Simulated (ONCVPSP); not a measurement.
## PBEsol ONCV dataset for potassium, scalar-relativistic all-electron reference.

ONCVPSP 4.0.1 was run on this input:

```
# ATOM AND REFERENCE CONFIGURATION
# atsym  z   nc   nv     iexc    psfile
  K 19.00    3    3  -116133      upf
#
#   n    l    f
    1    0    2.00
    2    0    2.00
    2    1    6.00
    3    0    2.00
    3    1    6.00
    3    2    1.00
#
# PSEUDOPOTENTIAL AND OPTIMIZATION
# lmax
    2
#
#   l,   rc,      ep,       ncon, nbas, qcut
    0    1.75    0.00    5    8    6.50
    1    1.75    0.00    3    7    8.20
    2    4.00    0.00    4    8    2.70
#
# LOCAL POTENTIAL
# lloc, lpopt,  rc(5),   dvloc0
    4    5    1.25    2.00
#
# VANDERBILT-KLEINMAN-BYLANDER PROJECTORs
# l, nproj, debl
    0    2    1.40
    1    2    2.90
    2    2    1.80
#
# MODEL CORE CHARGE
# icmod, fcfact, rcfact
    2    0.70    0.85
#
# LOG DERIVATIVE ANALYSIS
# epsh1, epsh2, depsh
   -3.00    5.00    0.02
#
# OUTPUT GRID
# rlmax, drl
    6.00    0.01
#
# TEST CONFIGURATIONS
# ncnf
    4
# nvcnf
#   n    l    f
    4
    3    0    2.00
    3    1    6.00
    3    2    0.00
    4    0    1.00
#
    3
    3    0    2.00
    3    1    6.00
    3    2    0.00
#
    4
    3    0    2.00
    3    1    6.00
    3    2    0.00
    4    0    0.50
#
    4
    3    0    1.00
    3    1    6.00
    3    2    0.00
    4    0    1.00
#
```

Command:

```bash
oncvpsp.x < K.dat > K.out
```

Resulting log (shortened: citation, most of the input echo, consistency checks and plot data are left out):

```
ONCVPSP  (Optimized Norm-Conservinng Vanderbilt PSeudopotential)
scalar-relativistic version 4.0.1

#   n    l    f        energy (Ha)
    1    0    2.00    -1.2931757E+02
    2    0    2.00    -1.3026138E+01
    2    1    6.00    -1.0345215E+01
    3    0    2.00    -1.3535096E+00
    3    1    6.00    -7.4839362E-01
    3    2    1.00    -2.3045572E-02

Reference configufation results
  iterations    31
  all-electron total energy (Ha)   -6.01196104D+02

Begin loop to  construct optimized pseudo wave functions
and semi-local pseudopoentials for all angular momenta

   Wellstate for l =  0  n =  4
     eigenvalue =   0.0465
     asymptotic potential =   0.5465
     half-point radius =  4.5630

Calculating optimized projector #   1

 for l=   0

    Fraction of norm inside rc  0.849469
    Optimizing pswf for qcut=   6.51 a_B^-1,  ecut=  21.19 Ha
    Residual kinetic energy error=  9.67D-05 Ha

    Energy error per electron        Cutoff
         Ha          eV             Ha
         0.01000     0.27211       12.81
         0.00100     0.02721       17.19
         0.00010     0.00272       21.13
         0.00001     0.00027       50.91

Calculating optimized projector #   2

 for l=   0

    Fraction of norm inside rc  0.074509
    Optimizing pswf for qcut=   6.51 a_B^-1,  ecut=  21.19 Ha
    Residual kinetic energy error=  4.47D-05 Ha

    Energy error per electron        Cutoff
         Ha          eV             Ha
         0.01000     0.27211        9.85
         0.00100     0.02721       15.63
         0.00010     0.00272       19.78
         0.00001     0.00027       31.87

   Wellstate for l =  1  n =  5
     eigenvalue =   2.1516
     asymptotic potential =   2.6516
     half-point radius =  3.3597

Calculating optimized projector #   1

 for l=   1

    Fraction of norm inside rc  0.747204
    Optimizing pswf for qcut=   8.20 a_B^-1,  ecut=  33.65 Ha
    Residual kinetic energy error=  2.56D-08 Ha

    Energy error per electron        Cutoff
         Ha          eV             Ha
         0.01000     0.27211        8.77
         0.00100     0.02721       11.79
         0.00010     0.00272       14.30
         0.00001     0.00027       20.57

Calculating optimized projector #   2

 for l=   1

    Fraction of norm inside rc  0.118481
    Optimizing pswf for qcut=   8.20 a_B^-1,  ecut=  33.65 Ha
    Residual kinetic energy error=  9.96D-08 Ha

    Energy error per electron        Cutoff
         Ha          eV             Ha
         0.01000     0.27211        9.34
         0.00100     0.02721       12.81
         0.00010     0.00272       16.71
         0.00001     0.00027       25.96

   Wellstate for l =  2  n =  7
     eigenvalue =   1.7770
     asymptotic potential =   2.2770
     half-point radius =  7.2736

Calculating optimized projector #   1

 for l=   2

    Fraction of norm inside rc  0.171415
    Optimizing pswf for qcut=   2.71 a_B^-1,  ecut=   3.66 Ha
    Residual kinetic energy error=  2.66D-04 Ha

    Energy error per electron        Cutoff
         Ha          eV             Ha
         0.01000     0.27211        2.08
         0.00100     0.02721        3.13
         0.00010     0.00272        6.67
         0.00001     0.00027       14.36

Calculating optimized projector #   2

 for l=   2

    Fraction of norm inside rc  0.249474
    Optimizing pswf for qcut=   2.71 a_B^-1,  ecut=   3.66 Ha
    Residual kinetic energy error=  1.10D-01 Ha

    Energy error per electron        Cutoff
         Ha          eV             Ha
         0.01000     0.27211       16.61
         0.00100     0.02721       20.08
         0.00010     0.00272       27.81
         0.00001     0.00027       42.64

Construct Vanderbilt / Kleinmman-Bylander projectors

B matrix Hermiticity error, ll=   0
   1   2    8.5925E-05

  Orthonormal projector coefficients  7.2571E+00  6.9123E-01

B matrix Hermiticity error, ll=   1
   1   2   -1.8913E-04

  Orthonormal projector coefficients  1.7895E+00  2.0648E-01

B matrix Hermiticity error, ll=   2
   1   2   -9.0536E-06

  Orthonormal projector coefficients  3.5752E+00 -1.1255E+00

Model core correction analysis
  based on d2Exc/dn_idn_j

d2excae - all-electron derivatives

   -3.700978D-02   -3.268387D-02   -2.320311D-03
   -3.268444D-02   -3.066809D-02   -2.896737D-03
   -2.320380D-03   -2.896569D-03   -2.083636D-02

d2excps - pseudofunction derivatives with no core correction

   -3.976127D-02   -3.495195D-02   -1.370755D-03
   -3.495268D-02   -3.254188D-02   -2.332011D-03
   -1.370688D-03   -2.331731D-03   -2.134596D-02

rms 2nd derivative error    1.635444E-03

amplitude prefactor, scale prefactor
   17.2743    1.1038

d2excps - pseudofunction derivatives with core correction

   -3.687914D-02   -3.320169D-02   -1.371742D-03
   -3.320219D-02   -3.134256D-02   -2.332971D-03
   -1.371676D-03   -2.332692D-03   -2.134598D-02

rms 2nd derivative error    6.414831E-04

Pseudoatom total energy  -28.195912

Diagnostic tests using Vanderbilt-Kleinman-Bylander pseudopotentials
  1 or more projectors used as specified by nproj input data

   l    rcore       rmatch      e in        delta e   norm test  slope test

   0   1.7565746   1.8099080  -1.3535096  -0.0000013   1.0000688   1.0000726
   0   1.7565746   1.8099080   0.0464904   0.0000057   1.0001674   1.0001674

   1   1.7565746   1.8099080  -0.7483936  -0.0000029   1.0000488   1.0000603
   1   1.7565746   1.8099080   2.1516064   0.0000560   1.0001601   1.0001601

   2   4.0104023   4.1321668  -0.0230456   0.0000001   0.9999986   1.0000050
run_diag: lschvkbbe ERROR   2   5   2  60  1.77695443E+00  1.80029590E+00
   2   4.0104023   4.1321668   1.7769544   0.0233415   0.9877056   0.8269163

 Testing for bound ghosts
   n   l    E NL Schr. Eq   E Basis Diag.   E Cutoff

   1   0       -1.353511       -1.353488     85.24

   2   1       -0.748397       -0.748073     72.09

   3   2       -0.023045       -0.011162     21.32

 Testing for highly-localized positive-energy ghosts
       l    <radius>/rc     E Basis Diag.   E Cutoff

       2        0.927151        1.644257     21.32  WARNING - GHOST(+)

Test configuration 0

   n   l     f        eae           eps        diff
   1   0  2.0000 -129.31756870
   2   0  2.0000  -13.02613765
   2   1  6.0000  -10.34521473
   3   0  2.0000   -1.35350964   -1.35351094   -1.30D-06
   3   1  6.0000   -0.74839362   -0.74839654   -2.92D-06
   3   2  1.0000   -0.02304557   -0.02304549    7.75D-08

    Total energies and differences
      AE_ref= -6.01196104D+02  AE_tst= -6.01196104D+02  dif=  0.00D+00
      PS_ref= -2.81959118D+01  PS_tst= -2.81959118D+01  dif= -3.94D-13
      PSP excitation error=  3.94D-13

Test configuration 1

   n   l     f        eae           eps        diff
   1   0  2.0000 -129.25527904
   2   0  2.0000  -12.96745370
   2   1  6.0000  -10.28620503
   3   0  2.0000   -1.29603918   -1.29069164    5.35D-03
   3   1  6.0000   -0.69078327   -0.68610069    4.68D-03
   4   0  1.0000   -0.08457350   -0.08427259    3.01D-04

    Total energies and differences
      AE_ref= -6.01196104D+02  AE_tst= -6.01284626D+02  dif= -8.85D-02
      PS_ref= -2.81959118D+01  PS_tst= -2.82842769D+01  dif= -8.84D-02
      PSP excitation error= -1.57D-04

Test configuration 2

   n   l     f        eae           eps        diff
   1   0  2.0000 -129.48051461
   2   0  2.0000  -13.19228426
   2   1  6.0000  -10.51103545
   3   0  2.0000   -1.51914724   -1.51300825    6.14D-03
   3   1  6.0000   -0.91246695   -0.90697878    5.49D-03

    Total energies and differences
      AE_ref= -6.01196104D+02  AE_tst= -6.01129646D+02  dif=  6.65D-02
      PS_ref= -2.81959118D+01  PS_tst= -2.81298889D+01  dif=  6.60D-02
      PSP excitation error=  4.35D-04

Test configuration 3

   n   l     f        eae           eps        diff
   1   0  2.0000 -129.35943012
   2   0  2.0000  -13.07142395
   2   1  6.0000  -10.39018018
   3   0  2.0000   -1.39933317   -1.39360332    5.73D-03
   3   1  6.0000   -0.79362445   -0.78855472    5.07D-03
   4   0  0.5000   -0.15429955   -0.15372006    5.79D-04

    Total energies and differences
      AE_ref= -6.01196104D+02  AE_tst= -6.01225063D+02  dif= -2.90D-02
      PS_ref= -2.81959118D+01  PS_tst= -2.82249299D+01  dif= -2.90D-02
      PSP excitation error=  5.92D-05

Test configuration 4

psatom: WARNING lschvkbb convergence error n,l,iter=   3   2   3
ea(ii),et,emin,emax -2.304549E-02 -2.535004E-02 -2.535004E-02 -2.535004E-02
run_config: WARNING for fully non-local PS atom, stg. 1
 WARNING no output for configuration 5
```

The run took about 3.3 s on one core of a shared server CPU.
